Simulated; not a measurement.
Program: an electronic-structure code. Geometries: PBE0-D4/def2-TZVP. ΔE: electronic, gas phase. CCSD(T)/CBS is the MP2 limit (def2-TZVPP, def2-QZVPP) plus CCSD(T) − MP2 in def2-TZVPP, frozen cores. Functionals use def2-TZVPP. For Ge outer-core shells are correlated without core-valence functions, which leaves a few kJ/mol of doubt a bond. Scalar relativity is left out up to krypton. One conformer a species, not always the lowest.

Reaction (ligand exchange at the Si–C bond): `[SiH3][CH]1[CH2][GeH2]1` + `[OH][Zn][SH]` → `[SiH3][O][Zn][SH]` + `[CH2]1[CH2][GeH2]1`

(1) Is it downhill or uphill in electronic energy at CCSD(T)/CBS, and by how much? (An estimate is asked.)

(2) What do these levels give: LDA (SPW92), BLYP-D4, PBE0-D4, r2SCANh-D4, B2PLYP, PBE, r2SCAN, PBE0, LC-ωPBE, MP2/def2-SVP, HF/def2-QZVPP, MP2/def2-QZVPP? (An estimate is asked.)

Largest T1 diagnostic among the species: 0.016.

## Answers

(1) The program gave: Downhill: ΔE = -93.5 kJ/mol.

(2) Computed: LDA (SPW92) -79.2, BLYP-D4 -89.8, PBE0-D4 -87.2, r2SCANh-D4 -95.2, B2PLYP -101.4, PBE -82.8, r2SCAN -94.5, PBE0 -90.6, LC-ωPBE -95.4, MP2/def2-SVP -108.2, HF/def2-QZVPP -128.0, MP2/def2-QZVPP -92.9 kJ/mol.

The D4 term adds +6.3 kJ/mol with B3LYP and +3.5 kJ/mol with PBE0; it sums over pairs of atoms, weighted by their polarisabilities, and B3LYP, whose exchange is more repulsive, gets the larger term. In def2-TZVPP, CCSD(T) changes the Hartree–Fock value by +29.7 kJ/mol (the triples alone add +4.6 kJ/mol) and MP2 changes it by +32.3 kJ/mol.

B3LYP here is the variant with VWN-RPA as its local correlation; programs differ in this.

Wall times of runs on species here (5 to 12 atoms): BLYP-D4/def2-TZVPP single point (4 runs), 1.1 to 2.5 s each; r2SCANh-D4/def2-TZVPP single point (4 runs), 2.5 to 7 s each; PBE0-D4/def2-TZVP relaxation (4 runs), 17 to 45 s each; CCSD(T)/def2-TZVPP single point (2 runs), 79 s to 3.9 min each. They ran on 2 to 4 threads of various AMD EPYC, Arm Neoverse and Intel Xeon processors. The hosts were shared, so the times are rough. The program was a development build.
